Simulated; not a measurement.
`[CH3][GeH]([CH3])[C]#N` + `BBC` → `[CH3][GeH2][C]#N` + `CBBC`  (redistribution)

Computed with an electronic-structure code on PBE0-D4/def2-TZVP structures; ΔE is electronic, products minus reactants. CBS: MP2 limit from def2 TZ/QZ plus the TZ coupled-cluster correction, frozen cores. Functionals use def2-TZVPP. B3LYP here is the variant with VWN-RPA as its local correlation; programs differ in this. For Ge outer-core shells are correlated without core-valence functions, which leaves a few kJ/mol of doubt a bond. Scalar relativity is left out up to krypton. One conformer a species, not always the lowest.

`[CH3][GeH]([CH3])[C]#N`:

Cartesian coordinates in Å:
```
C 0.763 1.490 -0.467
Ge 0.448 -0.347 0.086
C -1.138 -0.561 1.188
C 0.147 -1.373 -1.533
N -0.052 -1.967 -2.500
H 1.626 1.544 -1.130
H 0.952 2.113 0.409
H -0.110 1.876 -0.993
H 1.691 -0.976 0.734
H -2.012 -0.176 0.663
H -1.016 -0.010 2.123
H -1.301 -1.614 1.419
```

`BBC`:

```xyz
9

B    -0.088    0.957    1.298
B    -0.123   -0.378    0.349
C     0.106   -0.467   -1.195
H     0.922    1.353    1.815
H    -1.081    1.581    1.556
H    -0.322   -1.426    0.920
H     0.155    0.480   -1.733
H     1.066   -0.985   -1.338
H    -0.635   -1.116   -1.673
```

`[CH3][GeH2][C]#N`:

```xyz
9

C    -1.099   -0.196   -0.691
Ge    0.215   -0.191    0.738
C     1.789    0.716    0.079
N     2.714    1.260   -0.338
H    -1.345    0.827   -0.975
H    -2.007   -0.699   -0.356
H    -0.702   -0.721   -1.560
H     0.676   -1.597    1.135
H    -0.241    0.601    1.969
```

`CBBC`:

Cartesian coordinates in Å:
```
C -1.817 -0.086 0.779
B -0.748 -0.677 -0.198
B 0.521 0.131 -0.876
C 1.931 0.360 -0.239
H -1.841 1.001 0.869
H -2.826 -0.458 0.578
H -1.558 -0.491 1.770
H -0.858 -1.852 -0.460
H 0.345 0.618 -1.968
H 1.944 1.420 0.061
H 2.162 -0.230 0.649
H 2.744 0.263 -0.964
```

```csv
level,ΔE (kJ/mol),difference from CCSD(T)/CBS
PBE0-D4,-11.2,-4.9
r2SCANh-D4,-10.4,-4.1
r2SCAN0-D4,-10.1,-3.8
ωB97X-V,-8.0,-1.7
B2PLYP,-8.0,-1.7
BLYP,-12.3,-6.0
r2SCAN,-11.1,-4.8
B3LYP,-11.6,-5.3
r2SCANh,-10.9,-4.6
CCSD/def2-SVP,-16.3,-10.0
CCSD(T)/def2-SVP,-16.5,-10.2
HF/def2-TZVPP,-6.8,-0.5
CCSD/def2-TZVPP,-4.4,1.9
SCS-MP2/def2-QZVPP,-3.8,2.5
HF/CBS(def2),-7.7,-1.4
CCSD/CBS(def2),-6.5,-0.2
CCSD(T)/CBS,-6.3,0
```

Largest T1 diagnostic among the species: 0.012.

At CCSD(T), def2-SVP lies −10.2 kJ/mol from the extrapolated value and def2-TZVPP +2.1 kJ/mol. Leaving LDA and LC-ωPBE aside and taking each functional with its dispersion term where it has one, the values, not all of them listed here, spread over 8.1 kJ/mol, from B97M-V to BHLYP-D4. LDA lies −4.9 kJ/mol from PBE without D4.

CCSD(T)/CBS has its own doubt, a few kJ/mol and more with outer-core shells, so smaller differences from it don't rank the levels.

Wall times of runs on species here (9 to 12 atoms): LC-wPBE/def2-TZVPP single point (2 runs), 1.8 to 3.1 s each on 2 threads; BHLYP-D4/def2-TZVPP single point (4 runs), 1.6 to 5 s each on 2 to 4 threads; r2SCANh-D4/def2-TZVPP single point (4 runs), 3 to 7.1 s each on 2 to 4 threads; B97M-V/def2-TZVPP single point (4 runs), 6.5 to 12 s each on 2 to 4 threads; MP2/def2-QZVPP single point (4 runs), 12 to 48 s each on 2 to 4 threads; CCSD(T)/def2-TZVPP single point (4 runs), 21 s to 7 min each on 2 to 4 threads. The processor was Arm Neoverse V1 (where recorded). Some hosts were shared, and the program was a development build.
